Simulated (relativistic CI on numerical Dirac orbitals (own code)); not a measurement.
**Radial parameters of Fl20+**

These numbers are calculated, not measured: Dirac-Coulomb-Breit CI, separate exchange-only KLI orbitals for each configuration, QED by a radiative potential, unscaled Slater integrals (own radial code, finite nucleus).

Slater integrals F^k, G^k are unscaled and averaged over j, outside the closed core [Xe] 4f14 5d10 6p6; ζ comes from projecting the Hamiltonian with its Breit term on Σ l·s of the shell.

- 5f8 6s2: F^2(5f,5f) = 165180, F^4(5f,5f) = 111890, F^6(5f,5f) = 83983, ζ(5f) = 19336 cm⁻¹; <r>(5f) = 0.6179, <r^2>(5f) = 0.4357 (bohr units).
- 5f10: F^2(5f,5f) = 163900, F^4(5f,5f) = 110950, F^6(5f,5f) = 83243, ζ(5f) = 18919 cm⁻¹; <r>(5f) = 0.6228, <r^2>(5f) = 0.4429 (bohr units).
- 5f9 6s: F^2(5f,5f) = 164540, F^4(5f,5f) = 111420, F^6(5f,5f) = 83614, ζ(5f) = 19127, G^3(5f,6s) = 64390 cm⁻¹; <r>(5f) = 0.6204, <r^2>(5f) = 0.4393, <r>(6s) = 0.8174, <r^2>(6s) = 0.741 (bohr units).

Averages of the first 7 configurations, taken without configuration mixing, which lowers the lowest level and can move excited configurations by several eV; other configurations of the list can lie among them:

```json
{"Configuration": "5f8 6s2", "Parity": "even", "States": "3003", "Average energy above the lowest level (eV)": "27.5"}
{"Configuration": "5f10", "Parity": "even", "States": "1001", "Average energy above the lowest level (eV)": "117.6"}
{"Configuration": "5f9 6s", "Parity": "odd", "States": "4004", "Average energy above the lowest level (eV)": "71.2"}
{"Configuration": "5f7 6s2 7s", "Parity": "odd", "States": "6864", "Average energy above the lowest level (eV)": "243.5"}
{"Configuration": "5f9 7s", "Parity": "odd", "States": "4004", "Average energy above the lowest level (eV)": "327.6"}
{"Configuration": "5f6 6s2 7s2", "Parity": "even", "States": "3003", "Average energy above the lowest level (eV)": "469.8"}
{"Configuration": "5f8 7s2", "Parity": "even", "States": "3003", "Average energy above the lowest level (eV)": "547.6"}
```

Cost: the run behind this needed 1.5 s on one thread (processor not recorded).
